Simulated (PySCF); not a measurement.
MgMe(SMe), C₂H₆MgS.
SMILES: `[CH3][Mg][S]C`

Jobs on this species (10 atoms, 46 electrons) with PySCF (density fitting). Hardware of each: one thread, x86-64 server, shared host. The host was shared with other jobs, so the times are rough.

| level and settings | work | basis functions | SCF cycles | wall time |
| --- | --- | --- | --- | --- |
| wB97X-D/pcSseg-1 | shieldings | 104 | ? | ? |
| PBE0-D3(BJ)/def2-SVP, grid level 1 | geometry optimisation from a GFN2-xTB start | 94 | 64 | 41 s |
| PBE0/def2-SVPD | 10 singlets by full TDDFT, 4 Tamm–Dancoff triplets, polarisability, ΔSCF ions | 136 | 12 | 44 s |
| PBE0/pcSseg-1 | shieldings, charges and field gradients | 104 | 11 | 11 s |
| delta-SCF UKS SCAN, pcX-2 on the ionised atom, pcseg-1 elsewhere, spin-free X2C | ΔSCF core ionisation, 5 holes | 128 | 79 | 33 s |

Question: Fill in the missing figures.

Answer: 
- wB97X-D/pcSseg-1; shieldings: 12 s, 13 SCF cycles

Question: What do all jobs in the table cost together?

Answer: About 2.4 min; the longest takes about 31 % of that, and about 4 times as long as the shortest.
